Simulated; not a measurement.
trans-[Co(NH3)2(acac)2]+ (C₁₀H₂₀CoN₂O₄⁺). Charge 1, multiplicity 3. Geometry r2SCAN-D4/def2-SVP; atoms count from 1.

```xyz
37

Co    0.000    0.000    0.000
N    -1.201   -0.888    1.246
H    -1.728   -0.229    1.828
H    -0.654   -1.502    1.856
H    -1.862   -1.464    0.718
N     1.200    0.888   -1.247
H     1.728    0.228   -1.829
H     1.862    1.465   -0.720
H     0.653    1.501   -1.858
O    -0.598   -1.236   -1.407
C     0.171   -2.020   -2.061
C    -0.396   -2.587   -3.329
C     1.467   -2.384   -1.632
C     1.984   -2.073   -0.354
C     3.265   -2.694    0.118
O     1.401   -1.294    0.475
H     0.298   -3.270   -3.834
H    -1.332   -3.120   -3.098
H    -0.668   -1.764   -4.009
H     2.034   -3.077   -2.256
H     3.710   -3.364   -0.628
H     3.071   -3.256    1.046
H     3.983   -1.900    0.380
O     0.598    1.235    1.407
C    -0.172    2.018    2.063
C     0.396    2.586    3.329
C    -1.468    2.382    1.634
C    -1.984    2.072    0.355
C    -3.264    2.695   -0.118
O    -1.400    1.295   -0.475
H    -0.307    3.250    3.847
H     0.694    1.764    4.000
H     1.317    3.142    3.093
H    -2.036    3.073    2.258
H    -3.711    3.361    0.630
H    -3.981    1.902   -0.386
H    -3.068    3.262   -1.042
```

Single mean-field runs in def2-TZVP are fitted with def2-universal-jkfit. The name describes the singlet; other states may take another shape. At PBE0-D4/def2-TZVP a singlet of charge 1 lies 0.83 eV below the triplet, each at its own geometry.

(1) Estimate the Mulliken populations of the heavy atoms from the PBE0/def2-TZVP orbitals of the program.

(2) Where does the spin sit?

(3) And the Mayer bond orders between heavy atoms (over 0.3)?

## Answers

(1) 
| atom | charge (e) | spin (α − β) | d electrons |
| --- | --- | --- | --- |
| Co1 | 0.34 | 1.78 | 7.31 |
| N2 | -0.41 | -0.06 | – |
| N6 | -0.41 | -0.06 | – |
| O10 | -0.36 | 0.07 | – |
| C11 | 0.32 | -0.01 | – |
| C12 | -0.38 | 0.01 | – |
| C13 | -0.43 | 0.02 | – |
| C14 | 0.32 | -0.01 | – |
| C15 | -0.38 | 0.01 | – |
| O16 | -0.36 | 0.07 | – |
| O24 | -0.36 | 0.07 | – |
| C25 | 0.32 | -0.01 | – |
| C26 | -0.38 | 0.01 | – |
| C27 | -0.43 | 0.02 | – |
| C28 | 0.32 | -0.01 | – |
| C29 | -0.38 | 0.01 | – |
| O30 | -0.36 | 0.07 | – |
Mulliken values depend strongly on the basis.

(2) Summed by element: Co 1.78, N -0.11, H 0.00, O 0.29, C 0.04, of 2 unpaired in all. Largest on single atoms: Co1 1.78, O24 0.07, O30 0.07.

(3) Co1–N2 0.62 (1.94 Å); Co1–N6 0.62 (1.94 Å); Co1–O10 0.58 (1.97 Å); Co1–O16 0.58 (1.97 Å); Co1–O24 0.58 (1.97 Å); Co1–O30 0.58 (1.97 Å); O10–C11 1.44 (1.28 Å); C11–C12 1.01 (1.50 Å); C11–C13 1.32 (1.41 Å); C13–C14 1.32 (1.41 Å); C14–C15 1.01 (1.50 Å); C14–O16 1.44 (1.28 Å); O24–C25 1.44 (1.28 Å); C25–C26 1.01 (1.50 Å); C25–C27 1.32 (1.41 Å); C27–C28 1.32 (1.41 Å); C28–C29 1.01 (1.50 Å); C28–O30 1.44 (1.28 Å).
